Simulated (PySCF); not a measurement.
Au(NCMe)Br, C2H3AuBrN (singlet state).
SMILES: `CC#[N]->[Au][Br]`

The closed-shell ground state was solved at several levels (PySCF, density fitting, gas phase). Isolated species at its PBE0-D3(BJ)/def2-SVP geometry, gas phase. Atoms past krypton carry effective core potentials; spin–orbit coupling is left out.

```tsv
level	basis functions	HOMO (eV)	LUMO (eV)	gap (eV)	dipole (D)
PBE0/pcSseg-1 (def2-TZVP on Au)	147	-6.64	-0.94	5.70	10.80
KT2/pcSseg-1 (def2-TZVP on Au)	147	-5.64	-1.87	3.77	10.01
```

(1) Estimate the row for CAM-B3LYP/def2-SVPD, a basis of 160 functions; the other rows only guide the guess.

(2) Over all these levels, which gives the widest orbital gap and which the narrowest?

(3) How far do the dipole and the HOMO energy spread over the levels?

Answers

(1) HOMO -7.93 eV, LUMO 0.06 eV, gap 7.99 eV, dipole 11.27 D.

(2) CAM-B3LYP/def2-SVPD (range-separated hybrid) has the widest, 7.99 eV, and KT2/pcSseg-1 (def2-TZVP on Au) (GGA) the narrowest, 3.77 eV. Functional and basis both differ between the two, so the spread mixes both effects.

(3) The dipole runs from 10.01 to 11.27 D (mean 10.69 D) and the HOMO from -7.93 to -5.64 eV.

Wall times with 8 atoms in the input: PBE0/pcSseg-1 Au:def2-TZVP NMR shielding, 13 s; KT2/pcSseg-1 Au:def2-TZVP NMR shielding, 18 s; TDDFT CAM-B3LYP/def2-SVPD, 66 s. They ran on one thread (processor not recorded). This isn't a like-for-like benchmark.
